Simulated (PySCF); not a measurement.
Isomers of C5H7F3, one GFN2-xTB conformer each. Single-point energies are computed at PBE0/pcSseg-1 (PySCF, gas phase, no added dispersion term), electronic only.

Question: Rank them by PBE0/pcSseg-1 energy, lowest first (kJ/mol).
A. `[F:1][CH:2]([F:3])[C:4]1([F:5])[CH2:6][CH2:7][CH2:8]1` with F1–C2–C4–F5 -77°, C2–C4–C6–C7 -108°, C4–C6–C7–C8 -10°, C6–C7–C8–C4 10°, C2–C4–C8–C7 108°
B. `[CH2:1]=[CH:2][CH2:3][CH2:4][C:5]([F:6])([F:7])[F:8]` with C1–C2–C3–C4 -119°, C2–C3–C4–C5 180°
C. `C[C@@H]1C[C@H]1C(F)(F)F`
D. `[F:1][CH2:2][C:3]([F:4])([F:5])[CH:6]1[CH2:7][CH2:8]1` with F1–C2–C3–F4 -166°, C2–C3–C6–C7 -157°
E. `[CH3:1]/[C:2](=[CH:3]\[CH:4]([F:5])[F:6])[CH2:7][F:8]` with C2–C3–C4–F5 -55°, C1–C2–C7–F8 177°
F. `[F:1][C:2]([F:3])([F:4])[CH2:5][CH:6]1[CH2:7][CH2:8]1` with C2–C5–C6–C7 -85°
G. `[CH3:1][CH2:2][CH2:3][C:4]([F:5])=[C:6]([F:7])[F:8]` with C1–C2–C3–C4 -178°, C2–C3–C4–F5 71°

Answer: C (0.0), B (2.3), F (8.3), A (50.3), E (66.2), D (66.8), G (94.2).

As drawn, the lowest has a three-membered ring, which the highest lacks; the highest has a C=C bond outside aromatic rings, which the lowest lacks. Neighbours about 10 kJ/mol apart or less (C[C@@H]1C[C@H]1C(F)(F)F and C=CCCC(F)(F)F; C=CCCC(F)(F)F and FC(F)(F)CC1CC1; C/C(=C\C(F)F)CF and FCC(F)(F)C1CC1) can change places with a better method, another conformer or zero-point energy. GFN2-xTB itself gives, in the same order: 0.0, 32.6, 7.1, 6.3, 44.2, 42.0, 59.8. Both levels put the same isomer lowest; measured from each level's own lowest isomer, the values differ by up to 44.0 kJ/mol (FC(F)C1(F)CCC1: 6.3 against 50.3).

Question: Which frontier levels, dipoles and rotational constants go with these structures?

Answer: 
```json
{"SMILES": "C[C@@H]1C[C@H]1C(F)(F)F", "HOMO (eV, PBE0/pcSseg-1)": "-8.71", "LUMO (eV)": "1.46", "dipole (D)": "2.78", "A, B, C (MHz)": "3732, 1355, 1255"}
{"SMILES": "C=CCCC(F)(F)F", "HOMO (eV, PBE0/pcSseg-1)": "-7.87", "LUMO (eV)": "0.13", "dipole (D)": "2.26", "A, B, C (MHz)": "4641, 943.2, 937.4"}
{"SMILES": "FC(F)(F)CC1CC1", "HOMO (eV, PBE0/pcSseg-1)": "-8.58", "LUMO (eV)": "1.52", "dipole (D)": "2.42", "A, B, C (MHz)": "4211, 1234, 1196"}
{"SMILES": "FC(F)C1(F)CCC1", "HOMO (eV, PBE0/pcSseg-1)": "-8.86", "LUMO (eV)": "1.27", "dipole (D)": "1.71", "A, B, C (MHz)": "2782, 1873, 1526"}
{"SMILES": "C/C(=C\\C(F)F)CF", "HOMO (eV, PBE0/pcSseg-1)": "-7.72", "LUMO (eV)": "-0.53", "dipole (D)": "1.45", "A, B, C (MHz)": "3626, 1116, 1016"}
{"SMILES": "FCC(F)(F)C1CC1", "HOMO (eV, PBE0/pcSseg-1)": "-8.83", "LUMO (eV)": "1.50", "dipole (D)": "1.56", "A, B, C (MHz)": "2776, 1690, 1402"}
{"SMILES": "CCCC(F)=C(F)F", "HOMO (eV, PBE0/pcSseg-1)": "-7.18", "LUMO (eV)": "0.73", "dipole (D)": "2.11", "A, B, C (MHz)": "3607, 1085, 889.5"}
```

Question: As an exercise, what shares would exp(−E/RT) give at 500 K from these electronic energies alone (no entropy, no degeneracies)?

Answer: RT = 4.157 kJ/mol: C[C@@H]1C[C@H]1C(F)(F)F 58.5 %, C=CCCC(F)(F)F 33.6 %, FC(F)(F)CC1CC1 7.9 %, FC(F)C1(F)CCC1 under 0.1 %, C/C(=C\C(F)F)CF under 0.1 %, FCC(F)(F)C1CC1 under 0.1 %, CCCC(F)=C(F)F under 0.1 %.

Time and hardware: 7 timed runs behind this (PBE0/pcSseg-1 NMR shielding; inputs of 15 atoms) took 13 to 49 s of wall time each (median 28 s), on one thread of Arm Neoverse V1 or Intel Xeon Platinum 8581C (where recorded). Some hosts were shared, so the times are rough.
